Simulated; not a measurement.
Neutral copernicium, 112 electrons, occupied as [Rn] 5f14 6d10 7s2 (a chosen configuration; the ground configuration is not known). Method: scalar-relativistic Kohn-Sham, PBEsol, spin-polarised, spherical densities, point nucleus; computed with a radial shooting solver on a logarithmic mesh with Libxc functionals.

X-ray form factor f0, the Fourier transform of the density (f0(0) = 112):

sin(theta)/lambda (1/angstrom),f0 (electrons)
0.05,110.608
0.1,106.870
0.15,101.761
0.2,96.193
0.25,90.726
0.3,85.604
0.4,76.566
0.5,68.954
0.6,62.487
0.8,52.203
1,44.590
1.25,37.701
1.5,32.613
2,24.840

The calculation behind this took 0.55 s of wall time on one thread (processor not recorded).
